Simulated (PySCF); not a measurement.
C8H9FO.
Cartesian coordinates in Å at the PBE0-D3(BJ)/def2-SVP level; atoms count from 1:
```xyz
19
C8H9FO angstrom
C     -0.9586    2.9712    0.5699
C     -0.9606    1.7857    0.3158
C     -0.9629    0.3876    0.0089
C     -1.9823   -0.4294    0.3213
C     -2.0103   -1.8794   -0.0059
F     -2.5040   -2.5933    1.0604
O      0.0943   -0.0861   -0.7208
C      1.3680    0.0211   -0.2168
C      1.6345    0.2122    1.0780
C      2.3682   -0.1351   -1.3087
H     -0.9605    4.0221    0.7941
H     -2.8586   -0.0060    0.8177
H     -2.6698   -2.0675   -0.8740
H     -1.0020   -2.2437   -0.2572
H      2.6707    0.2852    1.4069
H      0.8458    0.3021    1.8267
H      2.2508    0.6710   -2.0500
H      2.2078   -1.0876   -1.8381
H      3.3909   -0.1150   -0.9133
```

Theory: PySCF, PBE0-D3(BJ)/def2-SVP geometry optimisation, gas phase.

Masses are those of the commonest isotopes; rigid-rotor values at the optimised geometry. The values belong to one conformer with, in the numbering `[CH:1]#[C:2]/[C:3](=[CH:4]/[CH2:5][F:6])[O:7][C:8](=[CH2:9])[CH3:10]`, C3–C4–C5–F6 138°, C2–C3–O7–C8 61°, C3–O7–C8–C9 19°.

What are A, B and C (MHz)?

Ia = 319.50, Ib = 561.21, Ic = 761.38 u·Å²; 505379 MHz·u·Å²/I gives A = 1582, B = 900.5, C = 663.8 MHz.

Classify the top.

An asymmetric top; Ray's κ = -0.484.

What does the inertial defect say?

Not planar: Δ = Ic − Ia − Ib = -119.33 u·Å². For a rigid frame Δ = −2 Σ m c², so Σ m c² = 59.66 u·Å² lies off the ab plane: 13.48 from hydrogen and 46.18 from heavier atoms. The atom farthest from that plane is 2.08 Å away.

Give the other two planar moments, Paa and Pbb, and the rms extents of the mass along the axes.

Paa = Σ m a² = (Ib + Ic − Ia)/2 = 501.55 and Pbb = Σ m b² = (Ia + Ic − Ib)/2 = 259.83 u·Å². With the mass M = 140.06 u, the rms extents √(P/M) along a, b and c are 1.89, 1.36, 0.65 Å.

Which lines would a microwave search look for?

The dipole components are |μa| = 1.79 D, |μb| = 0.25 D, |μc| = 0.74 D. Intensities carry the squares of the components, which stand as 1.00 : 0.02 : 0.17 (a : b : c). Some lines, for components of 0.1 D or more:

```csv
type,branch,"J(Ka,Kc)",MHz,lower level (cm⁻¹)
c,Q,"2(1,2) ← 2(0,2)",496,0.155
c,Q,"1(1,1) ← 1(0,1)",681,0.052
c,Q,"4(2,3) ← 4(1,3)",1339,0.582
a,R,"1(0,1) ← 0(0,0)",1564,0.000
b,Q,"3(1,2) ← 3(0,3)",1717,0.305
c,Q,"2(2,1) ← 2(1,1)",2044,0.195
b,R,"1(1,1) ← 0(0,0)",2246,0.000
b,Q,"4(1,3) ← 4(0,4)",2478,0.500
c,R,"1(1,0) ← 0(0,0)",2482,0.000
a,R,"2(1,2) ← 1(1,1)",2892,0.075
b,Q,"5(1,4) ← 5(0,5)",3440,0.738
b,Q,"4(3,1) ← 4(2,2)",3545,0.649
b,R,"2(1,2) ← 1(0,1)",3573,0.052
b,Q,"5(2,4) ← 5(1,5)",4299,0.741
b,Q,"5(4,1) ← 5(3,2)",5344,1.037
a,R,"4(0,4) ← 3(0,3)",5842,0.305
b,R,"4(1,4) ← 3(0,3)",6003,0.305
b,R,"5(1,5) ← 4(0,4)",7225,0.500
a,R,"5(4,2) ← 4(4,1)",7936,0.950
b,R,"4(2,3) ← 3(1,2)",7942,0.362
a,R,"5(1,4) ← 4(1,3)",8111,0.582
c,R,"4(1,3) ← 3(0,3)",8321,0.305
c,R,"5(3,3) ← 4(2,3)",12090,0.627
c,R,"5(5,1) ← 4(4,1)",15027,0.950
```

Estimate the classical rotational partition function at 100 K, 298.15 K and 500 K.

Point group C1, symmetry number σ = 1; q = (√π/σ)·√((kT/h)³/(ABC)), k/h = 20836.6 MHz/K: 173000 at 100 K, 893000 at 298.15 K, 1940000 at 500 K.

Stationary, but not proved a minimum. Zero-point vibration and centrifugal distortion are left out. A rigid rotor knows nothing of internal rotation, which can split or shift real lines.

Hardware: an Arm Neoverse N1 with one thread, no GPU, shared host. Cost: 7.3 min, 0.78 GiB resident at most. This is the geometry optimisation.
